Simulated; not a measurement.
All-electron atom: Fr XLII in [Kr] 4d10 (the NIST ground configuration). Method: scalar-relativistic Kohn-Sham, PBE, spin-polarised, spherical densities, finite nucleus; Fermi nuclear charge, rms radius 5.6951 fm; computed with a radial shooting solver on a logarithmic mesh with Libxc functionals.

Unscreened Slater integrals over Kohn-Sham orbitals (eV). They are taken over the spin-up orbitals. Empty in this configuration: 5s.

integral,value
"F0(4d,4d)",70.453
"F2(4d,4d)",35.913
"F4(4d,4d)",24.451
"F0(4d,4p)",70.451
"F2(4d,4p)",36.104
"G1(4d,4p)",44.958
"G3(4d,4p)",28.783
"F0(4d,4s)",72.074
"G2(4d,4s)",35.988
"F0(4d,3d)",90.466
"F2(4d,3d)",26.458
"F4(4d,3d)",13.248
"G0(4d,3d)",8.3058
"G2(4d,3d)",10.636
"G4(4d,3d)",8.3993
"F0(4d,5s)",49.383
"G2(4d,5s)",5.7267
"F0(4p,4p)",70.642
"F2(4p,4p)",36.795
"F0(4p,4s)",72.233
"G1(4p,4s)",48.592
"F0(4p,3d)",89.702
"F2(4p,3d)",25.469
"G1(4p,3d)",8.1586
"G3(4p,3d)",8.2625
"F0(4p,5s)",49.418
"G1(4p,5s)",5.0716
"F0(4s,4s)",74.009
"F0(4s,3d)",92.802
"G2(4s,3d)",8.7807
"F0(4s,5s)",49.913
"G0(4s,5s)",3.7142
"F0(3d,3d)",167.51
"F2(3d,3d)",85.673
"F4(3d,3d)",55.197
"F0(3d,5s)",56.285
"G2(3d,5s)",2.7636
"F0(5s,5s)",41.672

The run behind this took 0.21 s of wall time on one thread (processor not recorded).
